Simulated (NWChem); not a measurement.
Molecule: CH$_{6}$ClGaO; SMILES of its parts CO.[GaH2][Cl]

```xyz
10

Ga     0.8159    -0.2722     0.0574
H      1.3859     0.0416     1.4863
H      1.6534    -0.5609    -1.2343
Cl    -1.1780    -1.1960     0.1147
C     -0.9687     2.2913     0.1699
O      0.1169     1.6538    -0.4953
H     -0.6453     2.7494     1.1179
H     -1.7041     1.5038     0.3764
H     -1.4202     3.0507    -0.4854
H      0.7977     2.2900    -0.7441
```
Atoms are numbered in this order, from 1.

Level: PBE0/def2-SVP (NWChem), optimised geometry, unscaled harmonic frequencies. 

| frequency (cm⁻¹) | IR intensity (km/mol) |
|---|---|
| 61 | 1.2 |
| 113 | 12.0 |
| 129 | 2.9 |
| 211 | 2.1 |
| 291 | 51.9 |
| 385 | 42.6 |
| 414 | 72.3 |
| 478 | 49.7 |
| 501 | 44.2 |
| 689 | 190.5 |
| 745 | 174.0 |
| 1077 | 20.3 |
| 1099 | 121.9 |
| 1180 | 0.9 |
| 1353 | 27.9 |
| 1458 | 0.8 |
| 1480 | 8.3 |
| 1483 | 5.7 |
| 1975 | 207.9 |
| 1991 | 160.7 |
| 3059 | 37.8 |
| 3162 | 15.1 |
| 3202 | 0.4 |
| 3877 | 109.3 |

```yaml
zero_point_energy: 43.5 kcal/mol
thermal correction to the enthalpy at 298.15 K (with zero-point energy): 48.7 kcal/mol
heat capacity Cv: 23.6 cal/(mol K)
entropy at 298.15 K and 1 atm (symmetry number 1): 86.2 cal/(mol K)
dipole_moment: 5.41 D
```

Rigid rotor and harmonic oscillator; modes under 100 cm⁻¹ make the entropy uncertain.
